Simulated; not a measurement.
Problem. All-electron atom: Sg2+ in [Rn] 5f12 6d4 7s0.5 7p1.5 (fractional occupations, a model configuration). Method: Dirac Kohn-Sham, PBEsol, spin-unpolarised, spherical densities, point nucleus; open shells fill j = l - 1/2 first; computed with a radial shooting solver on a logarithmic mesh with Libxc functionals.

Spin-orbit splittings of the eigenvalues, e(l+1/2) - e(l-1/2), with zeta = 2 splitting/(2l+1) and mean radii in bohr:

shell  occ.  splitting (eV)  zeta (eV)  <r> j=l-1/2  <r> j=l+1/2
2p        6            7992       5328      0.03520      0.04758
3p        6            1909       1272       0.1092       0.1313
3d       10           346.6      138.6       0.1122       0.1184
4p        6           531.8      354.5       0.2487       0.2899
4d       10               ?          ?       0.2821       0.2934
4f       14           25.91      7.403       0.2738       0.2791
5p        6           145.9      97.25       0.5170       0.6001
5d       10           21.28      8.514       0.6434       0.6697
5f       12           3.952      1.129       0.8236       0.8436
6p        6           27.72      18.48        1.149        1.381
6d        4           2.238     0.8953        1.827        1.932
7p      1.5           3.660      2.440        2.930        3.479

Estimate the 4d splitting.

Solution. 90.26 eV (zeta = 36.10 eV).

The calculation behind this took 0.69 s of wall time on one thread (processor not recorded).
